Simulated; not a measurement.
The numbers below are computed, except where a source is named.
The einsteinium ion Es+, 98 electrons, occupied as [Rn] 5f12 (not the ground configuration). Level of theory: Dirac Kohn-Sham, LDA (Slater exchange, Perdew-Wang correlation), spin-unpolarised, spherical densities, finite nucleus; open shells fill j = l - 1/2 first; Fermi nuclear charge, rms radius 5.85 fm (estimated from 0.836 A^(1/3) + 0.57 fm) (a radial shooting solver on a logarithmic mesh with Libxc functionals).

X-ray form factor f0, the Fourier transform of the density (f0(0) = 98):

sin(theta)/lambda (1/angstrom)  f0 (electrons)
0.05                                    96.910
0.1                                     93.915
0.15                                    89.645
0.2                                     84.763
0.25                                    79.778
0.3                                     75.004
0.4                                     66.590
0.5                                     59.720
0.6                                     54.075
0.8                                     45.313
1                                       38.804
1.25                                    32.568
1.5                                     27.542
2                                       20.034

Cost: the calculation behind this took 0.31 s (wall time) on one thread (processor not recorded).
